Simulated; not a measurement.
Geometry (Å), basis def2-TZVP:
```xyz
3

N      0.00000     0.00000    -1.22417
C      0.00000     0.00000     0.00000
N      0.00000     0.00000     1.22417
```

Output of a run of the program:

```
Functional definition: HF
these checks for a lower state are left out or cut short: cluster_reference
integrals: 0.04 GiB planned
653 factors; integrals over basis functions are off by at most 3.4e-4 eV
mean field: 0.19 GiB planned
mean field evaluation 1: about -3991.2972 eV, gradient 1.4e1 eV
mean field evaluation 2: about -3991.2986 eV, gradient 1.4e1 eV
mean field evaluation 4: about -3993.3627 eV, gradient 4.3e0 eV
mean field evaluation 8: about -3993.7746 eV, gradient 1.5e-1 eV
mean field -3993.77479844 eV, -146.7685167647 hartree, gradient 2.0e-6 eV, S^2 2.396101; 0 other end points of the search recorded, 0 dependent functions left out
3 core orbitals not correlated
reference -3993.77479844 eV, -146.7685167647 hartree; 8, 6 occupied and 82, 84 virtual orbitals, 653 factors
densities: 0.20 GiB planned
second order -11.33324587 eV of doubles, -0.00000000 eV of singles
the calculation of the forces begins
relax step   1: F+E_penalty+E_count = -4005.10804430 eV  Δ(F+E_penalty+E_count) = +0.000e0 eV  max|allowed force component| = 1.107e0 eV/Å  Δτ_max = 0.0000 Å  (37 SCF iters, accepted)
these checks for a lower state are left out or cut short: starts, cluster_reference, orbital_swaps, neighbouring_geometries, increment
integrals: 0.04 GiB planned
653 factors; integrals over basis functions are off by at most 3.4e-4 eV
mean field: 0.19 GiB planned
mean field evaluation 16: about -3993.7572 eV, gradient 1.1e0 eV
mean field -3993.76422563 eV, -146.7681282214 hartree, gradient 8.6e-6 eV, S^2 2.373510; 0 other end points of the search recorded, 0 dependent functions left out
3 core orbitals not correlated
reference -3993.76422563 eV, -146.7681282214 hartree; 8, 6 occupied and 82, 84 virtual orbitals, 653 factors
densities: 0.20 GiB planned
second order -11.35713617 eV of doubles, -0.00000000 eV of singles
the calculation of the forces begins
relax step   2: F+E_penalty+E_count = -4005.12136180 eV  Δ(F+E_penalty+E_count) = -1.332e-2 eV  max|allowed force component| = 8.884e-2 eV/Å  Δτ_max = 0.0110 Å  (30 SCF iters, accepted)
these checks for a lower state are left out or cut short: starts, cluster_reference, orbital_swaps, neighbouring_geometries, increment
integrals: 0.04 GiB planned
653 factors; integrals over basis functions are off by at most 3.4e-4 eV
mean field: 0.19 GiB planned
mean field -3993.76236130 eV, -146.7680597085 hartree, gradient 6.3e-7 eV, S^2 2.371618; 0 other end points of the search recorded, 0 dependent functions left out
3 core orbitals not correlated
reference -3993.76236130 eV, -146.7680597085 hartree; 8, 6 occupied and 82, 84 virtual orbitals, 653 factors
densities: 0.20 GiB planned
second order -11.35908305 eV of doubles, -0.00000000 eV of singles
the calculation of the forces begins
mean field evaluation 32: about -3993.7624 eV, gradient 6.3e-7 eV
relax step   3: F+E_penalty+E_count = -4005.12144435 eV  Δ(F+E_penalty+E_count) = -8.255e-5 eV  max|allowed force component| = 2.234e-3 eV/Å  Δτ_max = 0.0009 Å  (27 SCF iters, accepted)
these checks for a lower state are left out or cut short: cluster_reference
integrals: 0.04 GiB planned
653 factors; integrals over basis functions are off by at most 3.4e-4 eV
mean field: 0.19 GiB planned
mean field -3993.76236130 eV, -146.7680597085 hartree, gradient 6.3e-7 eV, S^2 2.371618; 1 other end points of the search recorded, 0 dependent functions left out
3 core orbitals not correlated
reference -3993.76236130 eV, -146.7680597085 hartree; 8, 6 occupied and 82, 84 virtual orbitals, 653 factors
densities: 0.20 GiB planned
second order -11.35908305 eV of doubles, -0.00000000 eV of singles
the calculation of the forces begins
Total energy: -4005.12144435 eV, -147.1854983110 hartree
Atom 0 at    -0.000000     0.000000    -1.212193 Å, force     0.000000     0.000000    -0.002234 eV/Å
Atom 1 at     0.000000    -0.000000     0.000000 Å, force     0.000000    -0.000000    -0.000000 eV/Å
Atom 2 at    -0.000000     0.000000     1.212193 Å, force    -0.000000    -0.000000     0.002234 eV/Å
Dipole moment:     0.000000     0.000000     0.000000 e Å
Checks for a lower state left out: cluster_reference
```

Task: Write an input that produces this run.

Result: This is not unique; one that fits is 
Input:
```yaml
crystal:
  periodic: [false, false, false]
  atoms:
    - {symbol: N, position_ang: [-0.00000000, -0.00000000, -1.22416834]}
    - {symbol: C, position_ang: [0.00000000, 0.00000000, 0.00000000]}
    - {symbol: N, position_ang: [0.00000000, 0.00000000, 1.22416834]}
basis:
  gaussian:
    orbitals: def2-TZVP
magnetization: {spin_polarized: true, initial_magnetization: 2}
correlation: {method: mp2, electrons: outside_noble_gas}
relax: {f_tol: 0.003, max_steps: 100}
```

The determinant is spin-contaminated: <S^2> is 2.37 against 2.00 for a pure state.
